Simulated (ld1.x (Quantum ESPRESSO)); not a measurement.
**An odd input for ld1.x (Quantum ESPRESSO) 7.5 (Np (Z = 93))**

Command:

```bash
ld1.x < Np.in > Np.out
```

Input:

```
&input
   title='Np', zed=93., rel=1, dft='PBE', iswitch=3,
   config='[Rn] 5f4 6d1.5 7s1.5 7p0',
   nld=4, rlderiv=5.20, eminld=-6.0, emaxld=5.0, deld=0.02
 /
 &inputp
   pseudotype=3, tm=.true., lloc=-2, rcloc=1.00,
   nlcc=.false.,
   file_pseudopw='Np.UPF', file_wfcaegen='ae.wfc', file_wfcncgen='nc.wfc', file_beta='beta', file_chi='chi', file_wfcusgen='us.wfc'
 /
8
6S  1  0   2.00   0.00  2.05  2.25  0.0
7S  2  0   1.50   0.00  2.05  2.25  0.0
6P  2  1   6.00   0.00  2.30  3.10  0.0
7P  3  1   0.00   0.00  2.30  3.10  0.0
6D  3  2   1.50   0.00  3.55  4.80  0.0
6D  3  2   0.00   3.75  3.55  4.80  0.0
5F  4  3   4.00   0.30  0.95  1.10  0.0
5F  4  3   0.00   1.75  0.95  1.10  0.0
 &test
   configts(1)='5f4 6s2 6p6 6d1.5 7s1.5 7p0'
 /
```

Output:

```
Program LD1 v.7.5

 %%%%%%%%%%%%%%%%%%%%%%%%%%%%%%%%%%%%%%%%%%%%%%%%%%%%%%%%%%%%%%%%%%%%%%%%%%%%%%
     Error in routine ld1_readin (1):
     unbound states must be empty
 %%%%%%%%%%%%%%%%%%%%%%%%%%%%%%%%%%%%%%%%%%%%%%%%%%%%%%%%%%%%%%%%%%%%%%%%%%%%%%

     stopping ...
```

Problem. This input was made by a single change from one that runs to its end. What was changed?

Solution. The change: an energy typed for the occupied state 5F. The program refuses the input: "ld1_readin: unbound states must be empty".
